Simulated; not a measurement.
Input (wB97X/def2-TZVPD):

Input:
```yaml
crystal:
  periodic: [false, false, false]
  atoms:
    - {symbol: Se, position_ang: [-0.00497822, -0.00918719, 0.17570820]}
    - {symbol: Cl, position_ang: [1.57845378, 1.84451912, -0.03516462]}
    - {symbol: Cl, position_ang: [-1.56849733, -1.82614473, -0.31625177]}
basis:
  gaussian:
    orbitals: def2-TZVPD
hamiltonian:
  xc: {name: wB97X}
total_charge: -1
magnetization: {spin_polarized: true, initial_magnetization: 1}
```

End of the output:

```
integrals: 0.11 GiB planned
1015 factors; their error is unknown
integrals: 0.14 GiB planned
191 factors; integrals over basis functions are off by at most 8.0e-5 eV
mean field: 1.30 GiB planned
mean field evaluation 1: about -90397.8186 eV, gradient 1.4e1 eV
mean field evaluation 2: about -90398.2437 eV, gradient 1.2e1 eV
mean field evaluation 4: about -90398.7161 eV, gradient 6.1e-1 eV
mean field evaluation 8: about -90398.9369 eV, gradient 1.7e-1 eV
mean field evaluation 16: about -90398.9375 eV, gradient 5.6e-4 eV
mean field evaluation 32: about -90398.9192 eV, gradient 1.3e0 eV
mean field -90398.93745765 eV, -3322.0996769680 hartree, gradient 6.2e-6 eV, S^2 0.755074; 1 other end points of the search recorded, 0 dependent functions left out
reference -90398.93741044 eV, -3322.0996752330 hartree; 35, 34 occupied and 114, 115 virtual orbitals, 1015 factors
Total energy: -90398.93741044 eV, -3322.0996752330 hartree
```
